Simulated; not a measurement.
trans-PdBr2(PMe3)2 (C6H18Br2P2Pd) was relaxed with PBE-D4 (def2-SVP) in these states: neutral singlet, neutral triplet. The geometries follow in no particular order.

In the def2 sets Pd takes a core potential; there is no spin–orbit coupling.

A:

```tsv
atom	x (Å)	y (Å)	z (Å)
Pd1	0.005	-0.002	0.000
Br2	-0.575	-1.901	1.470
P3	0.736	1.306	1.779
C4	-0.229	2.860	1.959
C5	0.704	0.574	3.463
C6	2.475	1.867	1.582
H7	0.182	3.494	2.771
H8	-1.283	2.604	2.185
H9	-0.195	3.399	0.992
H10	-0.331	0.270	3.711
H11	1.329	-0.340	3.477
H12	1.079	1.306	4.208
H13	3.140	0.980	1.567
H14	2.560	2.389	0.608
H15	2.773	2.541	2.411
Br16	0.551	1.916	-1.459
P17	-0.729	-1.309	-1.780
C18	-0.610	-0.612	-3.475
C19	0.162	-2.911	-1.907
C20	-2.499	-1.780	-1.624
H21	-0.993	-1.341	-4.219
H22	0.446	-0.363	-3.694
H23	-1.190	0.329	-3.526
H24	1.234	-2.712	-2.104
H25	0.073	-3.433	-0.934
H26	-0.256	-3.536	-2.723
H27	-2.637	-2.278	-0.645
H28	-3.118	-0.861	-1.645
H29	-2.807	-2.454	-2.450
```

B:

```xyz
29

Pd    0.0361    0.0001   -0.0059
Br   -1.5912    1.6216   -1.1603
P    -0.1419   -1.5382   -1.8001
C    -1.8963   -2.0158   -2.0572
C     0.3939   -0.9319   -3.4551
C     0.7235   -3.1507   -1.5865
H    -2.0035   -2.7373   -2.8926
H    -2.4765   -1.0948   -2.2654
H    -2.2732   -2.4583   -1.1137
H    -0.1428    0.0170   -3.6572
H     1.4823   -0.7234   -3.4418
H     0.1680   -1.6684   -4.2538
H     1.8179   -2.9828   -1.5380
H     0.3926   -3.5877   -0.6230
H     0.4938   -3.8524   -2.4148
Br   -1.1311   -1.6362    1.5973
P     0.4114    1.5395    1.7567
C     1.4449    0.9423    3.1599
C     1.1487    3.1611    1.2860
C    -1.1793    1.9984    2.5510
H     1.4723    1.6777    3.9904
H     2.4767    0.7458    2.8062
H     1.0089   -0.0120    3.5182
H     2.1748    3.0053    0.8972
H     0.5282    3.5928    0.4751
H     1.1820    3.8617    2.1458
H    -1.8375    2.4350    1.7737
H    -1.6551    1.0715    2.9288
H    -1.0276    2.7203    3.3791
```

Problem. Judge from the bond lengths which geometry belongs to which state (an estimate).

Solution. A is the neutral singlet (Pd1–Br2 2.471 Å, Pd1–Br16 2.471 Å, Pd1–P3 2.326 Å); B is the neutral triplet (Pd1–Br2 2.571 Å, Pd1–Br16 2.571 Å, Pd1–P3 2.370 Å).

The name describes the singlet; other states may take another shape.

Of two timed runs behind this (PBE-D4/def2-SVP relaxation; inputs of 29 atoms), the shorter took 41 s of wall time and the longer 5.7 min, on 6 threads of Intel Xeon at 2.5 GHz. Launch command: `dft run in.yaml --threads 6 --pin off --events-out ev --progress --plain --max-ram 7833MiB`. The hosts were shared, so the times are rough. The program was a development build.
